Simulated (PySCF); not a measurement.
**Inner-shell spinors of the heavy atoms in `[CH3][Au]<-[n]1ccc[nH]1`, C4H7AuN2**

Geometry:
| atom | x (Å) | y (Å) | z (Å) |
| --- | --- | --- | --- |
| Au1 | 0.029 | 0.063 | -1.597 |
| N2 | 0.056 | 0.084 | 0.536 |
| C3 | 0.540 | 0.960 | 1.410 |
| C4 | 0.302 | 0.521 | 2.725 |
| C5 | -0.362 | -0.684 | 2.578 |
| N6 | -0.484 | -0.898 | 1.254 |
| H7 | 1.034 | 1.863 | 1.057 |
| H8 | 0.576 | 1.013 | 3.653 |
| H9 | -0.749 | -1.392 | 3.308 |
| H10 | -0.915 | -1.678 | 0.774 |
| C11 | -0.007 | 0.029 | -3.618 |
| H12 | -1.043 | 0.036 | -3.997 |
| H13 | 0.493 | -0.872 | -4.010 |
| H14 | 0.510 | 0.912 | -4.029 |

Calculated values (PySCF integrals, density fitting): core levels, PBE0/pcSseg-1 (x2c-TZVPall-2c with s functions decontracted on Au), no solvent, Gaussian nuclear model, PBE0-D3(BJ)/def2-SVP geometry.

Spinor energies are not binding energies: they lack relaxation and carry the functional's self-interaction error, while the splittings of deep shells compare well with spectra.

Question: List the spinor energies −ε of Au1 between 25 eV and 9 keV with their spin–orbit splittings (2c X2C, spin–orbit coupling included (SNSO)).

Answer: 
| shell | −ε (eV) | splitting (eV) |
| --- | --- | --- |
| 3s | 3382.7 |  |
| 3p1/2 | 3117.2 | 405.88 |
| 3p3/2 | 2711.3 |  |
| 3d3/2 | 2272.2 | 86.99 |
| 3d5/2 | 2185.2 |  |
| 4s | 743.0 |  |
| 4p1/2 | 629.4 | 97.70 |
| 4p3/2 | 531.7 |  |
| 4d3/2 | 345.9 | 18.43 |
| 4d5/2 | 327.5 |  |
| 4f5/2 | 87.51 | 3.75 |
| 4f7/2 | 83.76 |  |
| 5s | 112.81 |  |
| 5p1/2 | 75.39 | 16.64 |
| 5p3/2 | 58.75 |  |

Timing: the PySCF run behind this (14 atoms in its input) took 8.7 min of wall time on one thread of Arm Neoverse V1, with a peak memory of 1.8 GiB. The host was shared with other jobs, which can slow a run.
